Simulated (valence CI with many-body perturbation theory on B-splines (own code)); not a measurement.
The numbers below are computed, except where a source is named.
# Md XCVI: what the settings do

Method: configuration interaction combined with many-body perturbation theory (CI+MBPT): four valence electrons over a frozen Dirac-Fock core [He], radial functions for each j: 6 s, 6 p, 5 d, 3 f, 1 g, with the one-electron correlation potential Σ1, the two-electron term Σ2, the three-electron term Σ3, Breit, model QED; selected CI, second order for the rest, scaled by the run's own slope (own B-spline code, finite nucleus).

No measured spectrum was set against this ion. As an estimate, large intervals hold to a few tenths of a per cent, small ones and those within an open d or f shell to about a per cent.

The reference run has the lowest level (2s^2 2p1/2^2) J=0 and an ionisation energy of 39454.8 eV. Its largest variational space holds 7313 state functions.

Levels are named by their leading jj configuration (3d3/2^4 stands for four electrons in 3d with j = 3/2), which in mixed levels can hold well under half, so a name can repeat and another be missing. Letters in brackets count levels of one name in rising energy.

Changed runs:
A. size limit of the variational space 10000 → 3000; hole-hole ladder in Σ2 on → off; second order for the rest on → off
B. shift of the energy in Σ1 (hartree) 0 → 108.9; logarithmic knot step 0.27 → 0.33
C. scale of Σ1 1 → 0.9
D. correlating orbitals by l 3 3 3 2 1 → 2 2 1 1 0; natural orbitals for correlation on → off (bad on purpose)

Excitation energies of the reference run in eV, and shifts in cm⁻¹:

```
                     Level  Reference        A       B       C       D
    (2s^2 2p1/2 2p3/2) J=1       6402     +426     +97    -516  -15012
    (2s^2 2p1/2 2p3/2) J=2       6416     +686     +98    -515  -14224
    (2s 2p1/2^2 2p3/2) J=2       6918      +97    +479     +37  -11845
    (2s 2p1/2^2 2p3/2) J=1       7057     +304    +485     +37   -6665
        (2s^2 2p3/2^2) J=2      12892     +397    +202   -1029  -23204
        (2s^2 2p3/2^2) J=0      12994      -15    +203   -1030  -20962
(2s 2p1/2 2p3/2^2) J=2 [a]      13289      -24    +552    -480  -25442
    (2s 2p1/2 2p3/2^2) J=3      13333     -113    +560    -478  -23535
    (2s 2p1/2 2p3/2^2) J=0      13455     -391    +553    -481  -18580
(2s 2p1/2 2p3/2^2) J=1 [a]      13488     +178    +567    -479  -19292
(2s 2p1/2 2p3/2^2) J=2 [b]      13490      +89    +564    -479  -17705
(2s 2p1/2 2p3/2^2) J=1 [b]      13497     +322    +564    -480  -18304
    Ionisation energy (eV)    39454.8  -0.0077  +0.018  -0.094    -3.7
```

Time and hardware: 5 timed runs behind this took 3.8 to 7 s of wall time each (median 6.1 s), on one thread of Arm Neoverse V1. The hosts were shared with other jobs.
